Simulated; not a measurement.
# Nudged elastic band run: CH$_{7}$SSbSi

Input file:

```yaml
crystal:
  periodic: [false, false, false]
  atoms:
    - { symbol: C, position_ang: [-0.687736, 2.10281, 0.358566] }
    - { symbol: Si, position_ang: [-0.698761, 0.292653, -0.116671] }
    - { symbol: S, position_ang: [1.297546, -0.446696, 0.19233] }
    - { symbol: Sb, position_ang: [0.924268, -2.773495, -0.510057] }
    - { symbol: H, position_ang: [-0.389768, 2.225103, 1.41077] }
    - { symbol: H, position_ang: [0.02038, 2.66384, -0.269746] }
    - { symbol: H, position_ang: [-1.690272, 2.539685, 0.228233] }
    - { symbol: H, position_ang: [-1.107949, 0.117737, -1.545792] }
    - { symbol: H, position_ang: [-1.675036, -0.472005, 0.721905] }
    - { symbol: H, position_ang: [2.421818, -2.865758, -1.345725] }
    - { symbol: H, position_ang: [1.65071, -3.440974, 0.896787] }
basis:
  gaussian: { orbitals: def2-SVP }
hamiltonian:
  xc: pbe0
  dispersion: d4
neb:
  order_check: false
  images: 5
  f_tol: 0.05
  max_iterations: 60
  final_atoms:
    - { symbol: C, position_ang: [-0.58107794, 1.82930391, 0.53777891] }
    - { symbol: Si, position_ang: [-0.61662007, 0.14248213, -0.27275341] }
    - { symbol: S, position_ang: [1.3541965, -0.81857607, -0.05149247] }
    - { symbol: Sb, position_ang: [0.59503255, -3.22644948, -0.60129832] }
    - { symbol: H, position_ang: [-0.4103442, 1.75123242, 1.62245939] }
    - { symbol: H, position_ang: [0.20447454, 2.46453232, 0.10178091] }
    - { symbol: H, position_ang: [-1.55109575, 2.33019899, 0.38603923] }
    - { symbol: H, position_ang: [-0.76619035, 0.21050429, -1.74803817] }
    - { symbol: H, position_ang: [-1.62133584, -0.75572101, 0.35856818] }
    - { symbol: H, position_ang: [1.98666777, -3.27990272, -1.61224493] }
    - { symbol: H, position_ang: [1.4714928, -0.70470478, 1.29980069] }
  initial_path:
    images:
      - { positions_ang: [[-0.687736, 2.10281, 0.358566], [-0.698761, 0.292653, -0.116671], [1.297546, -0.446696, 0.19233], [0.924268, -2.773495, -0.510057], [-0.389768, 2.225103, 1.41077], [0.02038, 2.66384, -0.269746], [-1.690272, 2.539685, 0.228233], [-1.107949, 0.117737, -1.545792], [-1.675036, -0.472005, 0.721905], [2.421818, -2.865758, -1.345725], [1.65071, -3.440974, 0.896787]] }
      - { positions_ang: [[-0.66731527, 2.03861991, 0.39042054], [-0.66946856, 0.2604257, -0.13491949], [1.32867021, -0.46341647, 0.08232128], [0.90022119, -2.75030167, -0.66549717], [-0.35369756, 2.14988835, 1.42784274], [0.00140045, 2.64766837, -0.25122374], [-1.68994129, 2.46761222, 0.29271418], [-1.09651504, 0.12994165, -1.54680048], [-1.59747041, -0.52533546, 0.72833344], [2.39091116, -3.04186375, -1.06248371], [1.51840511, -2.97033884, 0.75989241]] }
      - { positions_ang: [[-0.64689453, 1.97442981, 0.42227507], [-0.64017612, 0.22819839, -0.15316797], [1.35979443, -0.48013693, -0.02768744], [0.87617437, -2.72710833, -0.82093734], [-0.31762712, 2.07467369, 1.44491549], [-0.01757911, 2.63149673, -0.23270149], [-1.68961058, 2.39553943, 0.35719536], [-1.08508108, 0.1421463, -1.54780896], [-1.51990481, -0.57866592, 0.73476188], [2.36000433, -3.2179695, -0.77924242], [1.38610022, -2.49970368, 0.62299781]] }
      - { positions_ang: [[-0.6264738, 1.91023972, 0.45412961], [-0.61088368, 0.19597109, -0.17141646], [1.39091864, -0.4968574, -0.13769616], [0.85212756, -2.703915, -0.97637751], [-0.28155668, 1.99945904, 1.46198823], [-0.03655866, 2.6153251, -0.21417923], [-1.68927988, 2.32346665, 0.42167655], [-1.07364712, 0.15435095, -1.54881744], [-1.44233922, -0.63199638, 0.74119033], [2.32909749, -3.39407525, -0.49600113], [1.25379533, -2.02906852, 0.48610322]] }
      - { positions_ang: [[-0.61134184, 1.88326112, 0.48201271], [-0.61279581, 0.17814144, -0.20519544], [1.37867793, -0.60409696, -0.10896159], [0.76642922, -2.87809316, -0.85135111], [-0.32448585, 1.91671683, 1.51547862], [0.04378574, 2.56506084, -0.10885918], [-1.6432185, 2.32571076, 0.40979744], [-0.97116153, 0.17306873, -1.61522435], [-1.50200476, -0.67323792, 0.61364961], [2.21495425, -3.35601774, -0.8680824], [1.32636116, -1.58761394, 0.75733571]] }
      - { positions_ang: [[-0.59620989, 1.85628252, 0.50989581], [-0.61470794, 0.16031178, -0.23897443], [1.36643721, -0.71133651, -0.08022703], [0.68073089, -3.05227132, -0.72632472], [-0.36741503, 1.83397463, 1.56896901], [0.12413014, 2.51479658, -0.00353914], [-1.59715712, 2.32795488, 0.39791833], [-0.86867594, 0.19178651, -1.68163126], [-1.5616703, -0.71447947, 0.4861089], [2.10081101, -3.31796023, -1.24016366], [1.39892698, -1.14615936, 1.0285682]] }
      - { positions_ang: [[-0.58107794, 1.82930391, 0.53777891], [-0.61662007, 0.14248213, -0.27275341], [1.3541965, -0.81857607, -0.05149247], [0.59503255, -3.22644948, -0.60129832], [-0.4103442, 1.75123242, 1.62245939], [0.20447454, 2.46453232, 0.10178091], [-1.55109575, 2.33019899, 0.38603923], [-0.76619035, 0.21050429, -1.74803817], [-1.62133584, -0.75572101, 0.35856818], [1.98666777, -3.27990272, -1.61224493], [1.4714928, -0.70470478, 1.29980069]] }
```

Launched with:

```bash
$ dft run input.yaml --threads 2 --pin off --max-ram 3072MiB --backend cpu --events-out ev --progress --plain --runs-dir out
```

Output, in part (warnings, iteration lines, the closing report on the highest movable image, with atoms numbered from 0):

```
NEB end point (image 0): max|allowed force component| = 9.353e-3 eV/Å (the criterion of neb.relax_end_points is 1.000e-2)
NEB end point (image 6): max|allowed force component| = 3.267e-3 eV/Å (the criterion of neb.relax_end_points is 1.000e-2)
NEB iter   1: max|band force component| = 5.924e0 eV/Å  barrier→ = 2.6363 eV  barrier← = 1.2005 eV  Δτ_max = 0.1995 Å  (189 SCF iters)
NEB iter   2: max|band force component| = 2.094e0 eV/Å  barrier→ = 1.8142 eV  barrier← = 0.3783 eV  Δτ_max = 0.1954 Å  (158 SCF iters)
NEB iter   3: max|band force component| = 1.423e0 eV/Å  barrier→ = 1.7813 eV  barrier← = 0.3454 eV  Δτ_max = 0.1953 Å  (149 SCF iters)
NEB iter   4: max|band force component| = 1.129e0 eV/Å  barrier→ = 1.7603 eV  barrier← = 0.3244 eV  Δτ_max = 0.1945 Å  (151 SCF iters)
NEB iter   5: max|band force component| = 5.377e-1 eV/Å  barrier→ = 1.7563 eV  barrier← = 0.3204 eV  Δτ_max = 0.1990 Å  (156 SCF iters)
NEB iter   6: max|band force component| = 2.117e-1 eV/Å  barrier→ = 1.7657 eV  barrier← = 0.3299 eV  CI = image 4  Δτ_max = 0.1280 Å  (153 SCF iters)
NEB iter   7: max|band force component| = 2.479e-1 eV/Å  barrier→ = 1.7770 eV  barrier← = 0.3412 eV  CI = image 4  Δτ_max = 0.0384 Å  (145 SCF iters)
NEB iter   8: max|band force component| = 8.408e-2 eV/Å  barrier→ = 1.7752 eV  barrier← = 0.3394 eV  CI = image 4  Δτ_max = 0.0465 Å  (150 SCF iters)
NEB iter   9: max|band force component| = 1.448e-1 eV/Å  barrier→ = 1.7737 eV  barrier← = 0.3379 eV  CI = image 4  Δτ_max = 0.0233 Å  (154 SCF iters)
NEB iter  10: max|band force component| = 8.495e-2 eV/Å  barrier→ = 1.7723 eV  barrier← = 0.3364 eV  CI = image 4  Δτ_max = 0.0466 Å  (141 SCF iters)
NEB iter  11: max|band force component| = 4.220e-2 eV/Å  barrier→ = 1.7698 eV  barrier← = 0.3339 eV  CI = image 4  Δτ_max = 0.0465 Å  (148 SCF iters)
NEB iter  12: max|band force component| = 1.018e-1 eV/Å  barrier→ = 1.7676 eV  barrier← = 0.3318 eV  CI = image 4  Δτ_max = 0.0465 Å  (33 SCF iters)
NEB iter  13: max|band force component| = 5.289e-2 eV/Å  barrier→ = 1.7658 eV  barrier← = 0.3299 eV  CI = image 4  Δτ_max = 0.0925 Å  (145 SCF iters)
NEB iter  14: max|band force component| = 9.205e-2 eV/Å  barrier→ = 1.7637 eV  barrier← = 0.3278 eV  CI = image 4  Δτ_max = 0.0465 Å  (150 SCF iters)
NEB iter  15: max|band force component| = 8.667e-2 eV/Å  barrier→ = 1.7634 eV  barrier← = 0.3275 eV  CI = image 4  Δτ_max = 0.0348 Å  (144 SCF iters)
NEB iter  16: max|band force component| = 7.103e-2 eV/Å  barrier→ = 1.7632 eV  barrier← = 0.3273 eV  CI = image 4  Δτ_max = 0.0464 Å  (130 SCF iters)
NEB iter  17: max|band force component| = 6.486e-2 eV/Å  barrier→ = 1.7630 eV  barrier← = 0.3271 eV  CI = image 4  Δτ_max = 0.0210 Å  (134 SCF iters)
NEB iter  18: max|band force component| = 4.940e-2 eV/Å  barrier→ = 1.7629 eV  barrier← = 0.3271 eV  CI = image 4  Δτ_max = 0.0000 Å  (261 SCF iters)
Total energy: -26386.26042318 eV, -969.6771853023 hartree
Atom 0 at    -0.643885     1.923372     0.509759 Å, force     0.017844    -0.003815    -0.003479 eV/Å
Atom 1 at    -0.605431     0.229559    -0.274901 Å, force    -0.009223     0.002453     0.001287 eV/Å
Atom 2 at     1.446009    -0.540704    -0.230836 Å, force     0.004162    -0.001646     0.002836 eV/Å
Atom 3 at     0.650980    -3.117368    -0.599208 Å, force     0.000118    -0.000230    -0.003673 eV/Å
Atom 4 at    -0.323382     1.874684     1.561244 Å, force    -0.003904     0.001808     0.001267 eV/Å
Atom 5 at     0.020959     2.617469    -0.026194 Å, force    -0.004038     0.003032     0.002741 eV/Å
Atom 6 at    -1.666096     2.332780     0.478461 Å, force    -0.004958    -0.001943    -0.003684 eV/Å
Atom 7 at    -0.967674     0.253584    -1.718054 Å, force    -0.001656    -0.001088     0.000489 eV/Å
Atom 8 at    -1.433571    -0.760984     0.472763 Å, force     0.002330     0.001590     0.001923 eV/Å
Atom 9 at     2.292151    -3.439978    -1.003061 Å, force    -0.000184    -0.000451    -0.000155 eV/Å
Atom 10 at     1.295139    -1.429514     0.850626 Å, force    -0.000492     0.000290     0.000449 eV/Å
Dipole moment:    -0.288104     0.701832     0.231136 e Å
```

It converged. The band force fell under the threshold earlier too, but the program's further tests of the path sent the band on. A vibrational analysis at the climbing image gives one clearly imaginary mode, 443i cm⁻¹: a first-order saddle point. The orbitals stay closed-shell, which can raise the energy where a bond breaks towards radicals; this wasn't checked here.

Final band (atoms are numbered from 1 in the order of the input):

```tsv
image	path coordinate (Å)	energy (kcal/mol)	Sb4–H11 (Å)	S3–H11 (Å)
0	0.00	0.0	1.72	3.10
1	0.82	0.3	1.72	3.11
2	1.64	1.4	1.72	3.02
3	2.46	19.5	1.73	2.27
4	3.28	40.7	2.32	1.41
5	3.98	35.4	3.07	1.35
6	4.69	33.1	3.28	1.36
```

The run took 4.5 min on 2 threads of Arm Neoverse V2, on a shared host, peak memory 0.28 GiB.
